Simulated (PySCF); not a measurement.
Level of theory: M06-2X/def2-TZVP single points in PySCF, grid level 3; every species was optimised with PBE0-D3(BJ)/def2-SVP. Enthalpies at 298.15 K use unscaled PBE0-D3(BJ)/def2-SVP harmonic frequencies.

Problem. Rank by O–Si bond dissociation enthalpy (kJ/mol), weakest such bond computed, lowest first.
A. `CO[SiH3]` (CH6OSi)
B. disilanol, `O[SiH2][SiH3]` (H6OSi2)
C. disiloxane, `[SiH3]O[SiH3]` (H6OSi2)
D. `O[Si](O)(O)O` (H4O4Si)

Solution. A (460), B (496), C (535), D (583).

Sites or products: disilanol: OH• + `[SiH2][SiH3]`; monosilicic acid: OH• + `O[Si](O)O`; `CO[SiH3]` (CH6OSi): `C[O]` + SiH3•; disiloxane: SiH3• + `[O][SiH3]`.

---

## Si–H bond dissociation enthalpy (kJ/mol), weakest such bond computed

These are calculated values, M06-2X/def2-TZVP in PySCF (grid level 3) at geometries from PBE0-D3(BJ)/def2-SVP. Enthalpies at 298.15 K use unscaled PBE0-D3(BJ)/def2-SVP harmonic frequencies.

| molecule | value | site or products |
| --- | --- | --- |
| trisilane, `[SiH3][SiH2][SiH3]` (H8Si3) | 350 | `[SiH3][SiH][SiH3]` + H• |
| `CN(C)[SiH3]` (C2H9NSi) | 364 | `CN(C)[SiH2]` + H• |
| `C=C[SiH3]` (C2H6Si) | 365 | `C=C[SiH2]` + H• |
| silane, `[SiH4]` (SiH4) | 372 | SiH3• + H• |
| `[SiH3]N([SiH3])[SiH3]` (H9NSi3) | 373 | `[SiH2]N([SiH3])[SiH3]` + H• |

Gas phase, one low conformer a species, no spin-orbit coupling; the best conformer of a species may have been missed, which can turn small differences round.

---

## S–H bond dissociation enthalpy (kJ/mol), weakest such bond computed

Computed at M06-2X/def2-TZVP // PBE0-D3(BJ)/def2-SVP with PySCF (density fitting, grid level 3). Enthalpies at 298.15 K use unscaled PBE0-D3(BJ)/def2-SVP harmonic frequencies.

```
                              molecule  value  site or products
                  disulfane, SS (H2S2)    303         [S]S + H•
               methanethiol, CS (CH4S)    355         C[S] + H•
2-sulfanylacetonitrile, N#CCS (C2H3NS)    361      N#CC[S] + H•
       sulfanylsilane, [SiH3]S (H4SSi)    367    [SiH3][S] + H•
```

Gas phase, one low conformer a species, no spin-orbit coupling; the best conformer of a species may have been missed, which can turn small differences round.

Timing: 13 timed runs behind this (inputs of 4 to 13 atoms) took 15 s to 20 min of wall time each (median 6.4 min), on one thread of various AMD EPYC and Arm Neoverse processors. The hosts were shared with other jobs.
